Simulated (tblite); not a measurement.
C5H8NO2 (doublet state).
Structure used (GFN2-xTB), in Å, numbered top down from 1:
```xyz
16
C5H8NO2 angstrom
C     -2.050    1.074    0.573
O     -0.958    0.286    0.997
C     -0.674   -0.789    0.209
C     -0.326   -0.797   -1.219
C      0.662   -1.297   -0.151
C      1.948   -0.556    0.085
N      1.814    0.755    0.405
O      3.026   -1.094   -0.051
H     -2.105    1.919    1.258
H     -2.982    0.503    0.624
H     -1.910    1.429   -0.452
H     -0.761   -1.542   -1.869
H     -0.098    0.137   -1.723
H      0.820   -2.368   -0.122
H      2.652    1.254    0.658
H      0.937    1.095    0.764
```

Computed geometry: GFN2-xTB, gas phase. This method treats the open shell by occupation alone, without spin polarisation.

Take the most abundant isotopes and a rigid rotor. The values belong to one conformer with, in the numbering `[CH3:1][O:2][C:3]1[CH2:4][C@H:5]1[C:6]([NH2:7])=[O:8]`, C1–O2–C3–C4 59°, C4–C5–C6–N7 57°, C5–C6–N7–H 174° and 20°.

(1) What are A, B and C (MHz)?

(2) Classify the top.

(3) Is it planar, by Δ = Ic − Ia − Ib?

(4) Give the other two planar moments, Paa and Pbb, and the rms extents of the mass along the axes.

(5) List the rotational levels J(Ka,Kc) to J = 5 (MHz).

(6) Estimate the classical rotational partition function at 10 K, 200 K and 500 K.

Results:

(1) Ia = 116.16, Ib = 368.56, Ic = 435.08 u·Å²; 505379 MHz·u·Å²/I gives A = 4351, B = 1371, C = 1162 MHz.

(2) An asymmetric top; Ray's κ = -0.869.

(3) Not planar: Δ = Ic − Ia − Ib = -49.64 u·Å². For a rigid frame Δ = −2 Σ m c², so Σ m c² = 24.82 u·Å² lies off the ab plane: 6.56 from hydrogen and 18.25 from heavier atoms. The atom farthest from that plane is 1.71 Å away.

(4) Paa = Σ m a² = (Ib + Ic − Ia)/2 = 343.74 and Pbb = Σ m b² = (Ia + Ic − Ib)/2 = 91.34 u·Å². With the mass M = 114.06 u, the rms extents √(P/M) along a, b and c are 1.74, 0.89, 0.47 Å.

(5) Above 0(0,0):
J = 1: 1(0,1) 2533, 1(1,1) 5512, 1(1,0) 5722
J = 2: 2(0,2) 7588, 2(1,2) 10368, 2(1,1) 10997, 2(2,1) 19936, 2(2,0) 19946
J = 3: 3(0,3) 15143, 3(1,3) 17646, 3(1,2) 18903, 3(2,2) 27534, 3(2,1) 27587, 3(3,1) 42962, 3(3,0) 42963
J = 4: 4(0,4) 25169, 4(1,4) 27337, 4(1,3) 29431, 4(2,3) 37657, 4(2,2) 37815, 4(3,2) 53114, 4(3,1) 53116, 4(4,1) 74686, 4(4,0) 74686
J = 5: 5(0,5) 37628, 5(1,5) 39434, 5(1,4) 42569, 5(2,4) 50297, 5(2,3) 50661, 5(3,3) 65811, 5(3,2) 65820, 5(4,2) 87373, 5(4,1) 87373, 5(5,1) 115110, 5(5,0) 115110
The levels of one J sum to (2J + 1)J(J + 1)(A + B + C)/3.

(6) Point group C1, symmetry number σ = 1; q = (√π/σ)·√((kT/h)³/(ABC)), k/h = 20836.6 MHz/K: 2030 at 10 K, 181000 at 200 K, 716000 at 500 K.

For this open shell read J as N, the rotation without spin; fine and hyperfine splittings come on top. Its GFN2-xTB frequencies are all real (lowest 47 cm⁻¹). These are rigid-rotor constants of the computed structure; measured ground-state constants (B0) also hold zero-point vibration.

Wall time of the runs with 16 atoms in the input: GFN2-xTB harmonic vibrations run, 0.45 s; GFN2-xTB geometry optimisation, 0.68 s. They ran on one thread of Arm Neoverse V1. Each time covers all that its run computed. The hosts were shared with other jobs, which can slow a run.
